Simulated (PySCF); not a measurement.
The same groups moved round the core (azulene methoxy). Gas-phase values, no solvent. One relaxed conformer stands for each flexible species; it need not be the lowest. Strings in code marks are SMILES.

These are PBE-D3(BJ)/def2-TZVP // PBE0-D4/def2-SVP (PySCF) values and carry that method's errors. All candidates: neutral, multiplicity 1. Delta-SCF ions had no search for a lower state. Excitations are Tamm–Dancoff values on a coarser integration grid. The basis has no diffuse functions, so Rydberg states are missing or too high.

The LUMO is -2.79 eV and the vertical ionisation energy (Delta-SCF) is 6.88 eV. The brightest of the four lowest singlets (TDA) is 4.74 eV.

Name which member has these values.
(A) `COc1ccc2cccc-2cc1` (C–O–C–C torsion 0°)
(B) `COc1cc2cccccc-2c1` (C–O–C–C torsion 0°)
(C) `COc1cccc2cccc-2c1` (C–O–C–C torsion 180°)

C, `COc1cccc2cccc-2c1` (C–O–C–C torsion 180°). The others give `COc1ccc2cccc-2cc1` (C–O–C–C torsion 0°): -2.46 eV, 7.11 eV, 5.09 eV; `COc1cc2cccccc-2c1` (C–O–C–C torsion 0°): -2.50 eV, 7.24 eV, 5.18 eV
